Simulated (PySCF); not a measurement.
C₃H₁₀O₂Si. Atoms are numbered in the order given.

```xyz
16

C      2.9314    -0.0734    -0.6817
C      1.5187     0.4277    -0.8730
O      0.6564    -0.2360     0.0151
Si    -0.8851     0.2586     0.4065
C     -2.1163    -0.1359    -0.9253
O     -1.3440    -0.5873     1.7548
H      3.6214     0.4220    -1.3814
H      3.2736     0.1233     0.3454
H      2.9782    -1.1590    -0.8536
H      1.4813     1.5235    -0.7096
H      1.1978     0.2541    -1.9187
H     -0.8173     1.7334     0.6703
H     -3.1305     0.1734    -0.6293
H     -1.8617     0.3826    -1.8628
H     -2.1292    -1.2192    -1.1207
H     -0.7236    -0.5789     2.4893
```

Geometry: PBE0-D3(BJ)/def2-SVP. The structure was generated by enumeration; whether it is a known compound was not checked. One conformer was computed; it need not be the lowest.

All values below come from PySCF with r2SCAN/def2-TZVP.

ESP charges are fitted to the potential on shells at 1.4 to 2.0 van der Waals radii. Atomic charges (e):

```json
[
 {"atom": "C1", "Mulliken": "-0.29", "meta-Löwdin": "-0.34", "IAO": "-0.43", "ESP fit": "-0.54", "Löwdin": "-0.31"},
 {"atom": "C2", "Mulliken": "0.01", "meta-Löwdin": "0.03", "IAO": "-0.03", "ESP fit": "0.36", "Löwdin": "-0.37"},
 {"atom": "O3", "Mulliken": "-0.38", "meta-Löwdin": "-0.63", "IAO": "-0.66", "ESP fit": "-0.46", "Löwdin": "0.08"},
 {"atom": "Si4", "Mulliken": "0.60", "meta-Löwdin": "1.22", "IAO": "1.37", "ESP fit": "0.83", "Löwdin": "0.04"},
 {"atom": "C5", "Mulliken": "-0.47", "meta-Löwdin": "-0.65", "IAO": "-0.79", "ESP fit": "-0.71", "Löwdin": "-0.44"},
 {"atom": "O6", "Mulliken": "-0.54", "meta-Löwdin": "-0.75", "IAO": "-0.80", "ESP fit": "-0.66", "Löwdin": "-0.11"},
 {"atom": "H7", "Mulliken": "0.10", "meta-Löwdin": "0.12", "IAO": "0.14", "ESP fit": "0.13", "Löwdin": "0.12"},
 {"atom": "H8", "Mulliken": "0.10", "meta-Löwdin": "0.12", "IAO": "0.15", "ESP fit": "0.14", "Löwdin": "0.12"},
 {"atom": "H9", "Mulliken": "0.11", "meta-Löwdin": "0.12", "IAO": "0.15", "ESP fit": "0.15", "Löwdin": "0.12"},
 {"atom": "H10", "Mulliken": "0.07", "meta-Löwdin": "0.09", "IAO": "0.12", "ESP fit": "-0.02", "Löwdin": "0.12"},
 {"atom": "H11", "Mulliken": "0.07", "meta-Löwdin": "0.09", "IAO": "0.12", "ESP fit": "0.00", "Löwdin": "0.12"},
 {"atom": "H12", "Mulliken": "-0.09", "meta-Löwdin": "-0.17", "IAO": "-0.20", "ESP fit": "-0.18", "Löwdin": "-0.05"},
 {"atom": "H13", "Mulliken": "0.13", "meta-Löwdin": "0.14", "IAO": "0.17", "ESP fit": "0.20", "Löwdin": "0.13"},
 {"atom": "H14", "Mulliken": "0.12", "meta-Löwdin": "0.13", "IAO": "0.16", "ESP fit": "0.15", "Löwdin": "0.13"},
 {"atom": "H15", "Mulliken": "0.13", "meta-Löwdin": "0.14", "IAO": "0.17", "ESP fit": "0.21", "Löwdin": "0.14"},
 {"atom": "H16", "Mulliken": "0.32", "meta-Löwdin": "0.35", "IAO": "0.37", "ESP fit": "0.41", "Löwdin": "0.18"}
]
```

Computed Mayer and Wiberg (Löwdin basis) orders of the bonds:
```
bond     Mayer  Wiberg
-------  -----  ------
C1–C2     1.00    1.34
C2–O3     0.94    1.49
O3–Si4    1.12    1.50
Si4–C5    1.00    1.22
Si4–O6    1.21    1.66
C1–H7     0.97    0.90
C1–H8     0.97    0.90
C1–H9     0.97    0.90
C2–H10    0.96    0.87
C2–H11    0.96    0.88
Si4–H12   0.93    0.89
C5–H13    0.95    0.90
C5–H14    0.95    0.90
C5–H15    0.94    0.90
O6–H16    0.88    1.02
```
